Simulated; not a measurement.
Calculated with an electronic-structure code (gas phase, PBE0-D4/def2-TZVP geometries, no zero-point term in ΔE). CBS: MP2 limit from def2 TZ/QZ plus the TZ coupled-cluster correction, frozen cores. This one scheme is used for every species. DFT in def2-TZVPP. B3LYP here is the variant with VWN-RPA as its local correlation; programs differ in this. Each species was taken in one conformer, which may not be the lowest.

Reaction (substitution at a C–O bond): `[SiH3]OC1O[SiH2]1` + H–F → `FC1O[SiH2]1` + silanol

```
    level  ΔE (kJ/mol)
  BLYP-D4         -1.8
   B2PLYP         -5.4
    B3LYP        -12.6
CAM-B3LYP        -11.9
```

**Question.** What does CCSD(T)/CBS give? (Estimate.)

**Answer.** The program gave: +5.6 kJ/mol. The listed levels differ from it by -7.4, -11.0, -18.2, -17.5 kJ/mol.

**Question.** What do rigid-rotor, harmonic-oscillator terms from PBE0-D4/def2-TZVP frequencies (298.15 K, 1 bar) make of the CCSD(T)/CBS value? (Best estimate.)

**Answer.** Computed: ΔZPE = +3.7 kJ/mol, ΔH = +6.3 kJ/mol, ΔS = 21 J/(mol·K), ΔG = 0.0 kJ/mol.

Largest T1 diagnostic among the species: 0.015.

The D4 term adds +11.4 kJ/mol with B3LYP and +6.5 kJ/mol with PBE0; it sums over pairs of atoms, weighted by their polarisabilities, and B3LYP, whose exchange is more repulsive, gets the larger term. From BLYP to BHLYP (50 % exact exchange), in def2-TZVPP and without D4, ΔE moves by +5.1 kJ/mol. In def2-TZVPP, CCSD(T) changes the Hartree–Fock value by +18.3 kJ/mol (the triples alone add +2.8 kJ/mol) and MP2 changes it by +23.2 kJ/mol.

CCSD(T)/CBS has its own doubt, a few kJ/mol and more with outer-core shells, so smaller differences from it don't rank the levels.

Wall-clock times of runs on species here (2 to 11 atoms): BLYP-D4/def2-TZVPP single point (4 runs), 0.15 to 2.3 s each; PBE0-D4/def2-TZVPP single point (4 runs), 0.15 to 3.2 s each; PBE0-D4/def2-TZVP relaxation (4 runs), 0.76 to 45 s each; CCSD(T)/def2-TZVPP single point (4 runs), 0.25 s to 2.9 min each; PBE0-D4/def2-TZVP vibrational analysis (4 runs), 1.2 s to 2.7 min each. They ran on 2 to 4 threads of Arm Neoverse V1 or Arm Neoverse V2 (where recorded). Some hosts were shared, and the program was a development build.
